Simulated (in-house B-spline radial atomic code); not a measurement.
Configurations of Cf5+, with energies counted from [Rn] (5f5/2)6 (5f7/2)1. Computed with an all-electron radial atomic-structure program (B-spline basis): Dirac-Hartree-Fock, average of each configuration as written, Fermi nucleus of rms radius 5.84348 fm. Energies include first-order Breit, QED and recoil terms.

Occupations are held fixed; configurations that lie above the ionisation limit could autoionise.

| configuration | E - E(ref) (eV) | highest orbital | its <r> (bohr) |
| --- | --- | --- | --- |
| [Rn] (5f5/2)4 (5f7/2)3 | 6.1848 | 5f7/2 | 1.049 |
| [Rn] (5f5/2)4 (5f7/2)2 7s1 | 28.962 | 7s1/2 | 2.632 |
| [Xe] 4f14 5d10 (5f5/2)4 (5f7/2)3 6s2 (6p1/2)2 (6p3/2)3 8s1 | 61.105 | 8s1/2 | 4.591 |
| [Xe] 4f14 5d10 (5f7/2)7 6s2 (6p1/2)2 (6p3/2)3 (9p1/2)1 | 77.175 | 9p1/2 | 7.559 |
| [Xe] 4f14 (5d3/2)3 (5d5/2)6 (5f5/2)1 (5f7/2)6 6s2 6p6 (8g9/2)1 | 213.91 | 8g9/2 | 13.74 |
| [Xe] 4f14 (5d3/2)3 (5d5/2)6 (5f7/2)7 6s2 6p6 (9g9/2)1 | 214.16 | 9g9/2 | 17.87 |

Q: Order these further configurations by energy, lowest first.
A. [Rn] (5f5/2)1 (5f7/2)6
B. [Rn] (5f5/2)3 (5f7/2)4
C. [Rn] (5f5/2)6 9s1
D. [Xe] 4f14 (5d3/2)3 (5d5/2)6 (5f5/2)3 (5f7/2)4 6s2 6p6 9s1
E. [Rn] (5f5/2)5 (5f7/2)1 10s1

A: B (8.2722 eV), A (10.43 eV), C (52.535 eV), E (61.667 eV), D (204.7 eV).

Q: How far above the reference does [Xe] 4f14 (5d3/2)3 (5d5/2)6 (5f5/2)6 (5f7/2)1 6s2 6p6 (9d5/2)1 lie?

A: 205.76 eV; its least bound orbital is 9d5/2 with <r> = 9.363 bohr.

Timing: 13 timed runs behind this needed 1.5 to 2 s of wall time each (median 1.7 s), on one thread (processor not recorded).
